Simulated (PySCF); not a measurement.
**$^{17}$O chemical shifts**

One computed conformer, non-relativistic Hamiltonian, gas phase, fast rotation and ring inversion assumed for equivalent nuclei. NMR shieldings at PBE0/pcSseg-1/GIAO; GFN2-xTB geometry; PySCF 2.14.0 with density-fitted response routines.

Shieldings were converted by a linear fit to measured shifts: $^{17}$O (scatter 10.7 ppm rms, 12.2 ppm with the 3 outliers that the fit left out vs liquid water, solution or neat liquid). A few per cent of atoms miss by over 2 rms, more outside the fitted compound classes.

Problem. Give the $^{17}$O shifts of `CC(C)(C)O[SiH3]`, `C=Cc1coc(=O)o1`, `F[C@@H](C[SiH3])[C@@H]1O[C@@H]1F`.

Solution. 
```json
{"compound": "CC(C)(C)O[SiH3]", "environment": "oxygen bonded to C, Si", "δ (ppm)": "15.6"}
{"compound": "[CH2:1]=[CH:2][c:3]1[cH:4][o:5][c:6](=[O:7])[o:8]1", "environment": "O7: carbonyl oxygen", "δ (ppm)": "233.1"}
{"compound": "[CH2:1]=[CH:2][c:3]1[cH:4][o:5][c:6](=[O:7])[o:8]1", "environment": "O5: ring oxygen", "δ (ppm)": "173.5"}
{"compound": "[CH2:1]=[CH:2][c:3]1[cH:4][o:5][c:6](=[O:7])[o:8]1", "environment": "O8: ring oxygen", "δ (ppm)": "165.4"}
{"compound": "F[C@@H](C[SiH3])[C@@H]1O[C@@H]1F", "environment": "ether oxygen", "δ (ppm)": "22.0"}
```

Problem. Order these by $^{17}$O shift, lowest first.
A. CC(=O)[Si@@H]1C[SiH2][SiH2][SiH2]1
B. CC(C)(C)[SiH2]O
C. C[C@@H](F)[Si@@H](C=O)CF
D. CC(C)(C)O[SiH3]
E. FCO[C@@H]1[SiH2]C[C@H]1F

Solution. B (-27.7 ppm, oxygen bonded to Si, H), D (15.6 ppm, oxygen bonded to C, Si), E (57.2 ppm, ether oxygen), A (693.2 ppm, carbonyl oxygen), C (840.4 ppm, carbonyl oxygen).

Time and hardware: 8 timed runs behind this (PBE0/pcSseg-1 NMR shielding; inputs of 12 to 20 atoms) took 8.3 to 56 s of wall time each (median 42 s), on one thread of various AMD EPYC and Arm Neoverse processors. The hosts were shared, so the times are rough.
